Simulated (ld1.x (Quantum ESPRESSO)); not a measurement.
**Cutoff test, In, TM**

```json
{
  "Element": "In",
  "Generator": "ld1.x (Quantum ESPRESSO) 7.5",
  "Type": "norm-conserving Troullier–Martins (Kleinman–Bylander form)",
  "Functional": "LDA (PZ)",
  "Relativity": "scalar-relativistic",
  "Frozen core": "[Kr]",
  "Valence charge": "13",
  "Reference configuration": "4d10 5s2 5p1",
  "Partial waves": "5s (bound): rc 1.70 bohr; 4d (bound): rc 1.50 bohr; 5p (bound): rc 2.75 bohr",
  "Local potential": "the p channel",
  "Core correction": "a·sin(br)/r model core, default radius (core density twice the valence density)"
}
```

The pseudo-atom Hamiltonian at the reference potential is diagonalised in spherical Bessel functions j_l(qr) that vanish at 20 bohr, with q² up to the cutoff. All-electron valence levels (Ry): 5s -0.6238, 4d -1.3753, 5p -0.1987.

Problem. How do the lowest levels (Ry) of each channel move with the cutoff, and are there ghosts?

Solution.

```tsv
cutoff (Ry)	s #1	d #1	d #2	p #1	p #2	f #1	f #2	Σ f·Δε (mRy)
8	-0.5976	0.0408	0.1128	-0.1967	0.0274	0.1023	0.2230	14214.8
12	-0.5993	0.0393	0.1087	-0.1984	0.0272	0.1023	0.2230	14194.6
18	-0.6120	0.0179	0.0777	-0.1985	0.0272	0.1023	0.2230	13955.5
30	-0.6206	-0.6404	0.0483	-0.1987	0.0272	0.1023	0.2230	7354.3
40	-0.6216	-1.1400	0.0470	-0.1987	0.0272	0.1023	0.2230	2356.4
50	-0.6231	-1.3105	0.0467	-0.1987	0.0272	0.1023	0.2230	648.7
60	-0.6233	-1.3577	0.0466	-0.1987	0.0272	0.1023	0.2230	176.2
80	-0.6235	-1.3745	0.0466	-0.1987	0.0272	0.1023	0.2230	8.1
110	-0.6237	-1.3751	0.0466	-0.1987	0.0272	0.1023	0.2230	2.0
140	-0.6237	-1.3752	0.0466	-0.1987	0.0272	0.1023	0.2230	0.3
180	-0.6237	-1.3753	0.0466	-0.1987	0.0272	0.1023	0.2230	0.0
400	-0.6238	-1.3753	0.0466	-0.1987	0.0272	0.1023	0.2230	0.0
```

Result: no extra level below or beside the all-electron valence levels (s, d, p, f tested); 10 mRy is reached at 80 Ry and 1 mRy at 140 Ry.

Its largest configuration-test error is -455 meV.

Timing: the run behind this took 1.7 s of wall time on one thread (processor not recorded).
